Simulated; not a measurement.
Reactions of `C[SiH2]NCF`.

Gas-phase electronic energies from the program, PBE0-D4/def2-TZVP geometries. CCSD(T)/CBS adds triple-zeta CCSD(T) − MP2 to the extrapolated MP2 energy (def2 sets, frozen cores). DFT in def2-TZVPP. def2 core potentials past Kr. For Sb, Se, Sn outer-core shells are correlated without core-valence functions, which leaves a few kJ/mol of doubt a bond. Scalar relativity is left out up to krypton. One conformer a species, not always the lowest.

```json
{"reaction": "`C[SiH2]NCF` + `S[SiH2]Cl` → `C[SiH2]S[SiH2]Cl` + `NCF`", "ωB97X-V (eV)": "-0.20", "PBE0-D4 (eV)": "-0.29", "HF/CBS(def2) (eV)": "-0.10", "CCSD/CBS(def2) (eV)": "-0.20", "CCSD(T)/CBS(def2) (eV)": "-0.23"}
{"reaction": "`C[SiH2]NCF` + `C[NH][SnH2][OH]` → `C[N](C)[SnH2][OH]` + `FCN[SiH3]`", "ωB97X-V (eV)": "0.76", "PBE0-D4 (eV)": "0.79", "HF/CBS(def2) (eV)": "0.76", "CCSD/CBS(def2) (eV)": "0.78", "CCSD(T)/CBS(def2) (eV)": "0.78"}
{"reaction": "`C[SiH2]NCF` + `O=C[SeH]` → `C[SiH2][Se]C=O` + `NCF`", "ωB97X-V (eV)": "-0.17", "PBE0-D4 (eV)": "-0.28", "HF/CBS(def2) (eV)": "-0.09", "CCSD/CBS(def2) (eV)": "-0.20", "CCSD(T)/CBS(def2) (eV)": "-0.23"}
{"reaction": "`C[SiH2]NCF` + `OCS` → `FCOCS` + `C[SiH2]N`", "ωB97X-V (eV)": "0.00", "PBE0-D4 (eV)": "0.04", "HF/CBS(def2) (eV)": "-0.06", "CCSD/CBS(def2) (eV)": "0.02", "CCSD(T)/CBS(def2) (eV)": "0.02"}
{"reaction": "`C[SiH2]NCF` + `[SH][SbH2]` → `C[SiH2][S][SbH2]` + `NCF`", "ωB97X-V (eV)": "-0.21", "PBE0-D4 (eV)": "-0.29", "HF/CBS(def2) (eV)": "-0.13", "CCSD/CBS(def2) (eV)": "-0.22", "CCSD(T)/CBS(def2) (eV)": "-0.25"}
{"reaction": "`C[SiH2]NCF` + `BCS` → `BCSCF` + `C[SiH2]N`", "ωB97X-V (eV)": "-0.01", "PBE0-D4 (eV)": "-0.03", "HF/CBS(def2) (eV)": "0.02", "CCSD/CBS(def2) (eV)": "-0.04", "CCSD(T)/CBS(def2) (eV)": "-0.05"}
{"reaction": "`C[SiH2]NCF` + `C[SeH]` → `C[SiH2][Se]C` + `NCF`", "ωB97X-V (eV)": "-0.18", "PBE0-D4 (eV)": "-0.27", "HF/CBS(def2) (eV)": "-0.10", "CCSD/CBS(def2) (eV)": "-0.20", "CCSD(T)/CBS(def2) (eV)": "-0.22"}
{"reaction": "`C[SiH2]NCF` + `B[SeH]` → `B[Se]C` + `FCN[SiH3]`", "ωB97X-V (eV)": "0.48", "PBE0-D4 (eV)": "0.48", "HF/CBS(def2) (eV)": "0.46", "CCSD/CBS(def2) (eV)": "0.48", "CCSD(T)/CBS(def2) (eV)": "0.47"}
{"reaction": "`C[SiH2]NCF` + `CB(F)F` → `C[SiH2]CB(F)F` + `NCF`", "ωB97X-V (eV)": "0.38", "PBE0-D4 (eV)": "0.33", "HF/CBS(def2) (eV)": "0.48", "CCSD/CBS(def2) (eV)": "0.40", "CCSD(T)/CBS(def2) (eV)": "0.39"}
{"reaction": "`C[SiH2]NCF` + `OC(F)F` → `C[SiH2]OC(F)F` + `NCF`", "ωB97X-V (eV)": "-0.43", "PBE0-D4 (eV)": "-0.39", "HF/CBS(def2) (eV)": "-0.54", "CCSD/CBS(def2) (eV)": "-0.44", "CCSD(T)/CBS(def2) (eV)": "-0.43"}
```

Largest T1 diagnostic: 0.015, for `O=C[SeH]`.

Wall-clock times of runs on species here (5 to 14 atoms): PBE0-D4/def2-TZVPP single point (24 runs), 1.1 to 4.2 s each on 2 to 4 threads, plus one NVIDIA H100 GPU for 2 of the runs; wB97X-V/def2-TZVPP single point (24 runs), 2.2 to 11 s each on 2 to 4 threads, plus one NVIDIA H100 GPU for 2 of the runs; PBE0-D4/def2-TZVP relaxation (24 runs), 7.5 to 80 s each on 2 to 4 threads, plus one NVIDIA H100 GPU for 2 of the runs; CCSD(T)/def2-TZVPP single point (24 runs), 4.5 s to 7 min each on 2 to 4 threads, plus one NVIDIA H100 GPU for 3 of the runs; PBE0-D4/def2-TZVP vibrational analysis (15 runs), 31 s to 3.3 min each on 2 to 4 threads. They ran on various AMD EPYC, Arm Neoverse and Intel Xeon processors (where recorded). Some hosts and some GPUs were shared, and the program was a development build.
